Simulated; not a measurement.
Pu IV, configuration [Rn] 5f5 (the NIST ground configuration).

Calculated with a radial shooting solver on a logarithmic mesh with Libxc functionals: non-relativistic Kohn-Sham, PBE, spin-unpolarised, spherical densities, point nucleus; relativity is left out, which matters for an element this heavy.

Energy parts (eV):
| part | energy |
|---|---|
| total | -735016.23 |
| kinetic | 734872.41 |
| electron-nucleus | -1741397.08 |
| Hartree | 283755.91 |
| exchange-correlation | -12247.47 |

Orbitals (lengths in bohr, moments of r in powers of bohr):
| orbital | occ. | eigenvalue (eV) | <r> | <r^4> |
|---|---|---|---|---|
| 1s | 2 | -105071.9 | 0.01608 | 3.005e-07 |
| 2s | 2 | -18321.72 | 0.06726 | 0.00004687 |
| 2p | 6 | -17740.05 | 0.05670 | 0.00002901 |
| 3s | 2 | -4666.438 | 0.1672 | 0.001498 |
| 3p | 6 | -4380.676 | 0.1585 | 0.001296 |
| 3d | 10 | -3846.852 | 0.1372 | 0.0008236 |
| 4s | 2 | -1207.338 | 0.3554 | 0.02853 |
| 4p | 6 | -1074.454 | 0.3545 | 0.02922 |
| 4d | 10 | -826.4665 | 0.3498 | 0.03005 |
| 4f | 14 | -482.1709 | 0.3350 | 0.02983 |
| 5s | 2 | -282.1868 | 0.7295 | 0.4921 |
| 5p | 6 | -230.0645 | 0.7591 | 0.5925 |
| 5d | 10 | -138.6391 | 0.8397 | 0.9566 |
| 6s | 2 | -60.0532 | 1.615 | 11.96 |
| 6p | 6 | -45.2632 | 1.794 | 18.81 |
| 5f | 5 | -34.8377 | 1.184 | 5.341 |

The highest occupied level is 5f at -34.838 eV. For comparison, the ionisation energy in NIST's Atomic Spectra Database is 35.0 eV (semi-empirical). In exact Kohn-Sham theory the highest level is minus the ionisation energy, but local and semilocal functionals leave it too shallow, through self-interaction and a potential that decays too fast; potentials with the right tail come closer. The density falls to 0.001 e/bohr^3 at r = 3.57 bohr.

Beside tabulated values, note that spin-unpolarised runs miss the spin-polarisation part of the exchange energy of open shells.

Timing: the calculation behind this needed 0.13 s (wall time) on one thread (processor not recorded).
